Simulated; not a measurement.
Starting geometry of a relaxation: [SbI2]+ (intended: SMILES [I][Sb+][I]), all coordinates scaled by 0.88.

```xyz
3

Sb     0.8484     0.4424     0.2699
I     -0.7434     1.1164    -1.3267
I     -0.1050    -1.5587     1.0568
```
Charge +1, spin multiplicity 1.

Calculation: PBE/def2-TZVP with def2 ECPs, restricted.

After 6 energy evaluations the energy has fallen by 36.6 kcal/mol and the intended bonds are there. The end point (C2v): minimum.

Final geometry:
Bonds (Å): Sb1–I2 2.648, Sb1–I3 2.648; angles (°): I2–Sb1–I3 104.3.

Bonds are judged by distance (1.2 times the sum of covalent radii, 1.32 for bridging hydrogen, 1.5 where pieces are held stiffly; atoms across a flat four-ring of two O, N, S or halogen bridges, and doubly bridged s-block atoms, are not joined).
